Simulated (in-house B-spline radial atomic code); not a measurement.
Orbital energies and mean radii along the 58-electron series, configuration 1s2 2s2 2p6 3s2 3p6 3d10 4s2 4p6 4d10 4f5/2(6) 4f7/2(6). The effective charge is n√(-2ε), a non-relativistic measure. Computed with an all-electron radial atomic-structure program (B-spline basis): Dirac-Hartree-Fock, jj configuration that fills j = l - 1/2 first, finite nuclei.

```
  ion    Z  energy of 4p1/2 (Eh)  mean radius of 4p1/2 (bohr)  energy of 4f5/2 (Eh)  mean radius of 4f5/2 (bohr)  effective charge of 4p1/2
Am37+   95               -97.884                      0.29635               -61.239                      0.30999                     55.967
Cm38+   96                     ?                            ?                     ?                            ?                          ?
Bk39+   97               -106.42                      0.28588               -67.209                      0.29874                     58.357
Cf40+   98                     ?                            ?                     ?                            ?                          ?
Es41+   99               -115.41                      0.27591               -73.436                      0.28831                      60.77
Fm42+  100               -120.07                      0.27109               -76.646                      0.28337                     61.986
Md43+  101               -124.85                      0.26639                -79.92                       0.2786                     63.208
No44+  102               -129.75                      0.26179               -83.259                        0.274                     64.437
Lr45+  103               -134.78                      0.25729               -86.662                      0.26955                     65.672
```

Fill in the row of Cm38+.

energy of 4p1/2 (Eh): -102.1; mean radius of 4p1/2 (bohr): 0.29105; energy of 4f5/2 (Eh): -64.191; mean radius of 4f5/2 (bohr): 0.30425; effective charge of 4p1/2: 57.159.

Fill in the row of Cf40+.

energy of 4p1/2 (Eh): -110.86; mean radius of 4p1/2 (bohr): 0.28083; energy of 4f5/2 (Eh): -70.29; mean radius of 4f5/2 (bohr): 0.29343; effective charge of 4p1/2: 59.561.

How does the screening of 4p1/2 change?

Z less the effective charge goes from 39.03 at Z = 95 to 37.33 at Z = 103; as the effective charge is taken from the energy by the non-relativistic formula, relativistic binding enters this too.

Timing: 9 timed runs behind this took 0.56 to 0.95 s of wall time each (median 0.87 s), on one thread (processor not recorded).
